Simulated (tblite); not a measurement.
Compound: C8H8BrP.
Geometry (GFN2-xTB, Å), atoms numbered from 1 in this order:
```xyz
18
C8H8BrP angstrom
Br     0.353   -2.883   -0.411
C      1.128   -1.129   -0.229
C      2.490   -1.074   -0.047
P      3.409    0.383    0.149
C      2.131    1.546    0.015
C      0.799    1.254   -0.181
C      0.274   -0.029   -0.290
C     -1.184   -0.234   -0.490
C     -2.036   -0.695    0.663
C     -2.203    0.686    0.109
H      3.043   -2.004   -0.018
H      2.417    2.588    0.089
H      0.105    2.080   -0.264
H     -1.425   -0.667   -1.456
H     -1.562   -0.797    1.628
H     -2.797   -1.436    0.472
H     -3.087    0.909   -0.468
H     -1.864    1.511    0.717
```

Computed with GFN2-xTB (tblite): harmonic, unscaled wavenumbers at the GFN2-xTB geometry, gas phase. Against measured fundamentals such values can be off by several per cent, at times by over 20. One conformer, not necessarily the lowest.

Harmonic wavenumbers (cm⁻¹): 53.0, 79.8, 133.2, 149.2, 220.0, 243.6, 276.7, 367.8, 382.7, 448.3, 466.6, 579.0, 624.3, 676.7, 779.1, 804.4, 826.8, 831.7, 857.7, 878.0, 912.4, 921.6, 986.3, 1010.1, 1054.4, 1075.0, 1080.8, 1092.3, 1152.5, 1167.7, 1216.0, 1242.5, 1259.7, 1341.3, 1347.3, 1399.9, 1437.9, 1450.7, 1488.4, 1552.6, 3015.2, 3045.3, 3053.8, 3059.8, 3088.2, 3092.2, 3096.3, 3112.3.

A = 1032, B = 712.6, C = 434.9 MHz; mass 213.955 u (most abundant isotopes); point group C1, symmetry number 1.

Problem. What is the zero-point energy?

Solution. ½Σν̃ = 29216 cm⁻¹ = 349.49 kJ/mol.

Problem. Entropy at 273.15 K, 1 bar (ideal gas, RRHO, classical rotation)?

Solution. Translation 173.96, rotation 129.81, vibration 100.51: S = 404.3 J/(mol K).

Problem. And Cp and H(273.15 K) − H(0)?

Solution. Cp = 147.18 J/(mol K), of which vibrations give 113.92 (their classical limit is 48 R = 399.1); H(273.15 K) − H(0) = 24.11 kJ/mol without the zero-point energy, 15.02 from vibrations.

Problem. Which modes carry the vibrational entropy at 273.15 K?

Solution. 53.0 cm⁻¹: 18.95; 79.8 cm⁻¹: 15.58; 133.2 cm⁻¹: 11.43; 149.2 cm⁻¹: 10.53; 220.0 cm⁻¹: 7.54; 243.6 cm⁻¹: 6.79 J/(mol K); the other 42 give 29.70 together.

Problem. Blend soft modes into free rotors: weight 1/[1 + (100 cm⁻¹/ν̃)⁴] for the oscillator and the rest for a rotor with moment μB/(μ + B), μ = h/(8π²ν), B = 10⁻⁴⁴ kg m². What vibrational entropy results?

Solution. 93.72 J/(mol K) in place of 100.51, which changes −T·S at 273.15 K by +1.85 kJ/mol.

Problem. What must be added to the electronic energy to get the Gibbs energy at 273.15 K and 1 bar?

Solution. ZPE + [H(273.15 K) − H(0)] − T·S = 349.49 + 24.11 − 110.43 = 263.17 kJ/mol.

Problem. How do the functions run with temperature in this model?

Solution. 
| T (K) | S (J/(mol K)) | Cp (J/(mol K)) | H − H(0) (kJ/mol) | G − H(0) (kJ/mol) | ln q(vib) |
| --- | --- | --- | --- | --- | --- |
| 100 | 300.4 | 73.8 | 5.16 | -24.87 | 1.40 |
| 200 | 363.8 | 114.4 | 14.55 | -58.21 | 3.72 |
| 300 | 418.6 | 159.5 | 28.22 | -97.37 | 6.13 |
| 500 | 519.8 | 238.6 | 68.52 | -191.40 | 11.09 |
| 800 | 648.9 | 308.5 | 151.71 | -367.40 | 18.40 |
| 1000 | 720.9 | 336.8 | 216.40 | -504.55 | 22.96 |

q(vib) and H(0) count from the zero-point level.

Hindered rotation and anharmonicity are outside this model. Other conformers, if any are populated, would add a mixing term that is left out. The structure is chiral; the term R ln 2 for an equal mix with its mirror image is left out.

The GFN2-xTB harmonic vibrations run behind this (18 atoms in its input) took 0.88 s of wall time on one thread of Arm Neoverse V1. The host was shared, so the time is rough.
